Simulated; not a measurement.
Reactions of C₂H₉SbSi, SMILES `C[SiH2][CH2][SbH2]`.

Gas-phase electronic energies from the program, PBE0-D4/def2-TZVP geometries. CCSD(T)/CBS is the MP2 limit (def2-TZVPP, def2-QZVPP) plus CCSD(T) − MP2 in def2-TZVPP, frozen cores. This one scheme is used for every species. DFT in def2-TZVPP. Triplets are unrestricted, without spin–orbit coupling. Elements past krypton have def2 core potentials. For Sb outer-core shells are correlated without core-valence functions, which leaves a few kJ/mol of doubt a bond. One conformer a species, not always the lowest.

| reaction | CCSD(T)/CBS(def2) (kJ/mol) |
| --- | --- |
| `C[SiH2][CH2][SbH2]` → `C[CH2][SbH2]` + `[SiH2]` | 289 |
| `C[SiH2][CH2][SbH2]` → `[CH2]` (triplet) + `[SiH3][CH2][SbH2]` | ? |
| `C[SiH2][CH2][SbH2]` + CH₃OH → `CO[CH2][SbH2]` + `C[SiH3]` | 96 |
| `C[SiH2][CH2][SbH2]` → `[CH3][SbH2]` + `C[SiH]` | 241 |
| `C[SiH2][CH2][SbH2]` + `OC(F)F` → `C[SiH2]OC(F)F` + `[CH3][SbH2]` | -80 |

(1) Fill in the missing values. (Best estimate.)

Largest T1 diagnostic: 0.014, for `[SiH2]`.

Results:

(1) Computed: `C[SiH2][CH2][SbH2]` → `[CH2]` (triplet) + `[SiH3][CH2][SbH2]`: +476.8 kJ/mol.

Wall times of runs on species here (3 to 13 atoms): PBE0-D4/def2-TZVPP single point (12 runs), 0.25 to 4.5 s each on 2 to 4 threads; CCSD(T)/def2-QZVPP single point (4 runs), 2.1 s to 3.9 min each on 2 threads. They ran on various AMD EPYC, Arm Neoverse and Intel Xeon processors (where recorded). Some hosts were shared with other jobs. The program was a development build.
